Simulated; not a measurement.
Consider the redistribution: `[F][AlH][Br]` + `B[SiH2][CH2][AlH][CH3]` → `[CH3][AlH][AlH][F]` + `B[SiH2]CBr`.

Calculated with an electronic-structure code (gas phase, PBE0-D4/def2-TZVP geometries, no zero-point term in ΔE). CBS: MP2 limit from def2 TZ/QZ plus the TZ coupled-cluster correction, frozen cores. Functionals use def2-TZVPP. B3LYP here is the variant with VWN-RPA as its local correlation; programs differ in this. For Br outer-core shells are correlated without core-valence functions, which leaves a few kJ/mol of doubt a bond. Scalar relativity is left out up to krypton. One conformer a species, not always the lowest.

`[F][AlH][Br]`:

Cartesian coordinates in Å:
```
F 1.356 -0.576 0.831
Al 0.123 -0.028 -0.102
Br -1.802 0.487 0.916
H 0.323 0.116 -1.645
```

`B[SiH2][CH2][AlH][CH3]`:

Cartesian coordinates in Å:
```
B 0.881 0.160 1.693
Si -0.114 -1.415 0.930
C 0.063 -1.420 -0.935
Al -0.620 0.283 -1.592
C -0.240 1.873 -0.512
H 2.014 0.353 1.351
H 0.439 0.886 2.534
H -1.568 -1.387 1.276
H 0.449 -2.642 1.580
H -0.414 -2.287 -1.399
H 1.137 -1.467 -1.161
H -1.508 0.410 -2.905
H 0.598 1.761 0.192
H 0.001 2.744 -1.131
H -1.120 2.148 0.080
```

`[CH3][AlH][AlH][F]`:

Cartesian coordinates in Å:
```
C -0.068 1.192 1.311
Al -0.792 -0.030 -0.037
Al 0.687 -1.529 -1.560
F 1.231 -0.822 -2.963
H -0.501 2.191 1.191
H -0.362 0.849 2.310
H 1.019 1.286 1.297
H -2.382 -0.100 -0.176
H 1.167 -3.036 -1.372
```

`B[SiH2]CBr`:

Cartesian coordinates in Å:
```
B -1.678 -0.625 -0.720
Si 0.071 0.357 -0.568
C 0.983 0.019 1.046
Br 2.659 1.006 1.113
H -2.110 -1.346 0.131
H -2.338 -0.490 -1.709
H 0.952 -0.040 -1.702
H -0.186 1.821 -0.670
H 0.407 0.330 1.917
H 1.240 -1.034 1.161
```

```tsv
level	ΔE (kcal/mol)
PBE-D4	53.5
r2SCAN-D4	59.3
ωB97M-V	59.9
r2SCAN	58.9
PBE0	54.0
B3LYP	53.2
MP2/def2-TZVPP	60.0
CCSD(T)/def2-TZVPP	56.2
```

(1) What does CCSD(T)/CBS give? (An estimate is asked.)

Largest T1 diagnostic among the species: 0.012.

## Answers

(1) The calculation gave: +57.3 kcal/mol. The listed levels differ from it by -3.8, 2.0, 2.6, 1.6, -3.3, -4.1, 2.7, -1.1 kcal/mol.

From PBE to PBE0 (25 % exact exchange), in def2-TZVPP and without D4, ΔE moves by +2.2 kcal/mol. In def2-TZVPP, CCSD(T) changes the Hartree–Fock value by +1.9 kcal/mol (the triples alone add +0.4 kcal/mol) and MP2 changes it by +5.8 kcal/mol.

CCSD(T)/CBS has its own doubt, a few kJ/mol and more with outer-core shells, so smaller differences from it don't rank the levels.

Wall times of runs on species here (4 to 15 atoms): PBE-D4/def2-TZVPP single point (4 runs), 0.55 to 4.1 s each on 2 to 4 threads; PBE0-D4/def2-TZVPP single point (4 runs), 0.6 to 5.5 s each on 2 to 4 threads; B97M-V/def2-TZVPP single point (2 runs), 1.6 to 14 s each on 2 threads; wB97M-V/def2-TZVPP single point (4 runs), 2.2 to 20 s each on 2 to 4 threads; PBE0-D4/def2-TZVP vibrational analysis (2 runs), 14 s to 2.3 min each on 2 threads; CCSD(T)/def2-TZVPP single point (4 runs), 5 s to 20 min each on 2 to 4 threads. They ran on Arm Neoverse V1 or Arm Neoverse V2 (where recorded). Some hosts were shared with other jobs. The program was a development build.
